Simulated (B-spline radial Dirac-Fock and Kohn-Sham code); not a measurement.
The computed values come from a radial atomic solver: relaxed Dirac-Fock hole states (ΔSCF) with Breit and QED corrections and a finite nucleus. No correlation.

Question: An atom or ion in its tabulated ground configuration has these computed binding energies (the last is its least bound level). Which is it?

```tsv
level	binding energy (eV)
2p3/2	16923.3
3p1/2	5202.9
3p3/2	4372.5
3d3/2	3802.4
4s	1581.5
4p3/2	1201.6
6s	204.0
```

Answer: Pa¹²⁺: Z = 91 with 79 electrons, [Xe] 4f14 5d10 6s1.

Question: An atom or ion in its tabulated ground configuration has these computed binding energies (the last is its least bound level). Which is it?

| level | binding energy (eV) |
| --- | --- |
| 1s | 9328.9 |
| 2s | 1455.1 |
| 2p1/2 | 1307.4 |
| 2p3/2 | 1287.3 |
| 3s | 421.4 |
| 3p1/2 | 369.3 |
| 3p3/2 | 365.8 |

Answer: Cu¹¹⁺: Z = 29 with 18 electrons, [Ne] 3s2 3p6. The hydrogen-like estimate √(E/Ry) = 26.2 for the K level lies 2.8 below Z; the outermost level, at 365.8 eV, fixes the charge.

Question: Identify the element and charge state from the binding energies below (tabulated ground configuration; the least bound level is included).

```
level  binding energy (eV)
   1s               2150.4
   2s                378.1
   2p                348.2
```

Answer: Si⁸⁺: Z = 14 with 6 electrons, [He] 2s2 2p2. The hydrogen-like estimate √(E/Ry) = 12.6 for the K level lies 1.4 below Z; the outermost level, at 348.2 eV, fixes the charge.

Question: Identify the element and charge state from the binding energies below (tabulated ground configuration; the least bound level is included).

```
level  binding energy (eV)
   1s             182773.1
   3s              14694.4
3p3/2              11904.3
3d3/2              11224.1
3d5/2              10810.4
   4s               7150.8
   4p               6401.8
```

Answer: Mt⁷⁶⁺: Z = 109 with 33 electrons, [Ar] 3d10 4s2 4p3. The hydrogen-like estimate √(E/Ry) = 115.9 for the K level lies 6.9 above Z (screening lowers it, relativity raises it); the outermost level, at 6401.8 eV, fixes the charge.

Question: Identify the element and charge state from the binding energies below (tabulated ground configuration; the least bound level is included).

```tsv
level	binding energy (eV)
2s	10323.7
2p3/2	8923.3
3s	2793.5
3d3/2	2021.4
4p1/2	896.1
4d5/2	687.6
4f	516.9
```

Answer: Er²⁰⁺: Z = 68 with 48 electrons, [Kr] 4d10 4f2.
